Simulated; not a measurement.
Results of a calculation; reference values are marked as such.
Species: F4+. Configuration: 1s1 2s2 2p2 (not the ground configuration).

Code: a radial shooting solver on a logarithmic mesh with Libxc functionals. Model: non-relativistic Kohn-Sham, PBEsol, spin-unpolarised, spherical densities, point nucleus.

Energy parts (Ry):
part                      energy
total                 -131.73182
kinetic                131.42091
electron-nucleus      -290.51352
Hartree                 38.16638
exchange-correlation   -10.80559

Orbitals (lengths in bohr, moments of r in powers of bohr):
| orbital | occ. | eigenvalue (Ry) | <1/r> | <r^4> |
|---|---|---|---|---|
| 1s | 1 | -62.36032 | 8.853 | 0.003919 |
| 2s | 2 | -9.17025 | 1.840 | 0.9744 |
| 2p | 2 | -8.02396 | 1.804 | 0.7862 |

The highest occupied level is 2p at -109.17 eV. Virial ratio -V/T = 2.00237.

The calculation behind this took 0.04 s (wall time) on one thread (processor not recorded).
